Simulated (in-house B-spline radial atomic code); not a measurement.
Orbital energies and mean radii along the 43-electron series, configuration [Kr] 4d7. The effective charge is n√(-2ε), a non-relativistic measure. Computed with an all-electron radial atomic-structure program (B-spline basis): non-relativistic Hartree-Fock, average of the configuration, point nuclei.

For ions that NIST doesn't list, the configuration is carried over from the isoelectronic series.

This level leaves out relativity, spin-orbit splitting included, which matters for heavy ions.

```
  ion    Z  energy of 4s (Eh)  mean radius of 4s (bohr)  energy of 3p (Eh)  mean radius of 3p (bohr)  energy of 4d (Eh)  mean radius of 4d (bohr)  effective charge of 4s
Es56+   99            -145.59                   0.30385            -294.92                   0.14689            -130.34                   0.28649                  68.255
Fm57+  100            -149.94                   0.30002             -303.1                   0.14519            -134.48                   0.28257                  69.269
Md58+  101                  ?                         ?                  ?                         ?                  ?                         ?                       ?
No59+  102            -158.85                   0.29264             -319.8                    0.1419            -142.93                   0.27505                  71.296
Lr60+  103            -163.39                   0.28908            -328.31                   0.14032            -147.26                   0.27144                  72.309
Rf61+  104               -168                   0.28561            -336.94                   0.13876            -151.64                   0.26792                  73.322
Db62+  105            -172.67                   0.28222            -345.68                   0.13724            -156.09                    0.2645                  74.334
Sg63+  106            -177.41                   0.27892            -354.53                   0.13576            -160.61                   0.26116                  75.346
Bh64+  107                  ?                         ?                  ?                         ?                  ?                         ?                       ?
Hs65+  108            -187.06                   0.27253            -372.56                   0.13288            -169.82                   0.25474                  77.369
Mt66+  109            -191.99                   0.26945            -381.74                   0.13149            -174.52                   0.25164                  78.381
Ds67+  110            -196.97                   0.26643            -391.04                   0.13012            -179.28                   0.24862                  79.392
Rg68+  111            -202.02                   0.26349            -400.44                   0.12878             -184.1                   0.24568                  80.402
Cn69+  112            -207.13                   0.26061            -409.96                   0.12747            -188.99                    0.2428                  81.413
Fl71+  114            -217.53                   0.25503            -429.33                   0.12493            -198.95                   0.23725                  83.433
Mc72+  115            -222.83                   0.25233            -439.18                    0.1237            -204.03                   0.23457                  84.443
Lv73+  116                  ?                         ?                  ?                         ?                  ?                         ?                       ?
Ts74+  117            -233.61                    0.2471            -459.21                    0.1213            -214.37                   0.22938                  86.462
Og75+  118             -239.1                   0.24457             -469.4                   0.12014            -219.63                   0.22688                  87.471
```

Question: Fill in the row of Md58+.

Answer: energy of 4s (Eh): -154.36; mean radius of 4s (bohr): 0.29628; energy of 3p (Eh): -311.4; mean radius of 3p (bohr): 0.14353; energy of 4d (Eh): -138.67; mean radius of 4d (bohr): 0.27876; effective charge of 4s: 70.283.

Question: Fill in the row of Bh64+.

Answer: energy of 4s (Eh): -182.2; mean radius of 4s (bohr): 0.27569; energy of 3p (Eh): -363.49; mean radius of 3p (bohr): 0.1343; energy of 4d (Eh): -165.18; mean radius of 4d (bohr): 0.25791; effective charge of 4s: 76.358.

Question: Fill in the row of Lv73+.

Answer: energy of 4s (Eh): -228.19; mean radius of 4s (bohr): 0.24969; energy of 3p (Eh): -449.14; mean radius of 3p (bohr): 0.12249; energy of 4d (Eh): -209.17; mean radius of 4d (bohr): 0.23195; effective charge of 4s: 85.453.

Question: How does the screening of 4s change?

Answer: Z less the effective charge goes from 30.75 at Z = 99 to 30.53 at Z = 118.

Run times: 19 timed runs behind this took 0.04 to 0.09 s of wall time each (median 0.07 s), on one thread (processor not recorded).
